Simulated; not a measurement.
Species: C$_{3}$H$_{5}$O (charge -1, singlet). It need not be the lowest isomer of its formula. Whether it binds its extra electron was not tested at this geometry. 
Geometry from a B3LYP-D3(BJ)/def2-TZVP optimisation:
SMILES: C[CH-]C=O
```xyz
9

C     -1.5713    -0.1032     0.0973
C     -0.2956    -0.6477    -0.4749
C      0.9366    -0.1016    -0.1860
O      1.2343     0.8846     0.5544
H     -2.1289    -0.8271     0.7159
H     -1.3249     0.7482     0.7377
H     -2.2854     0.2558    -0.6635
H     -0.3356    -1.5043    -1.1428
H      1.7821    -0.6350    -0.7008
```
Charge -1, spin multiplicity 1.

Basis-set convergence of Hartree-Fock and MP2 correlation energies (hartree) with the program. Correlated levels leave the core frozen unless marked. Spin-orbit coupling is left out. Non-relativistic. This anion needs diffuse functions, which these sets lack.

```json
[
 {"basis": "cc-pVDZ", "functions": "-", "E(HF)": "-191.34120", "E(corr, MP2)": "-0.60811"},
 {"basis": "cc-pVTZ", "functions": "190", "E(HF)": "-191.40384", "E(corr, MP2)": "-0.75732"},
 {"basis": "cc-pVQZ", "functions": "370", "E(HF)": "?", "E(corr, MP2)": "?"}
]
```

### Question
Complete the blanks.

### Answer

- cc-pVQZ, E(HF): -191.42077
- cc-pVQZ, E(corr, MP2): -0.81051
